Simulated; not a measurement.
Reaction (cleavage of the B–Ga bond): `[SiH3][BH][GaH2]` + `OCF` → `FCOB[SiH3]` + `[GaH3]`

Isolated molecules relaxed with PBE0-D4/def2-TZVP; ΔE leaves out vibrations. CBS: MP2 limit from def2 TZ/QZ plus the TZ coupled-cluster correction, frozen cores. For Ga outer-core shells are correlated without core-valence functions, which leaves a few kJ/mol of doubt a bond. Scalar relativity is left out up to krypton. Each species was taken in one conformer, which may not be the lowest.

```json
{"species": "`[SiH3][BH][GaH2]`", "CCSD(T)/CBS(def2) energy (Eh)": "-2241.35179"}
{"species": "`OCF`", "CCSD(T)/CBS(def2) energy (Eh)": "-214.81254"}
{"species": "`FCOB[SiH3]`", "CCSD(T)/CBS(def2) energy (Eh)": "-530.50561"}
{"species": "`[GaH3]`", "CCSD(T)/CBS(def2) energy (Eh)": "-1925.70545"}
```

Question: Work out ΔE.

Answer: ΔE = (-530.50561) + (-1925.70545) − (-2241.35179) − (-214.81254) = -0.04673 Eh = -122.7 kJ/mol.

Question: What do rigid-rotor, harmonic-oscillator terms from PBE0-D4/def2-TZVP frequencies (298.15 K, 1 bar) make of the CCSD(T)/CBS value? (Estimate.)

Answer: The calculation gave: ΔZPE = -5.9 kJ/mol, ΔH = -129.0 kJ/mol, ΔS = -30 J/(mol·K), ΔG = -120.2 kJ/mol. Modes under 50 cm⁻¹ make the entropy rough.

Largest T1 diagnostic among the species: 0.015.

From BLYP to BHLYP (50 % exact exchange), in def2-TZVPP and without D4, ΔE moves by −9.6 kJ/mol. In def2-TZVPP, CCSD(T) changes the Hartree–Fock value by +9.3 kJ/mol (the triples alone add −0.9 kJ/mol) and MP2 changes it by +5.9 kJ/mol.

Wall-clock times of runs on species here (4 to 11 atoms): PBE0-D4/def2-TZVPP single point (4 runs), 0.75 to 1.9 s each; CCSD(T)/def2-TZVPP single point (4 runs), 2.8 s to 2.2 min each; PBE0-D4/def2-TZVP relaxation (4 runs), 2.3 to 61 s each; PBE0-D4/def2-TZVP vibrational analysis (4 runs), 14 s to 2.7 min each. They ran on 2 to 4 threads of AMD EPYC 9R45 or virtual AMD Turin (where recorded). Some hosts were shared, so the times are rough. The program was a development build.
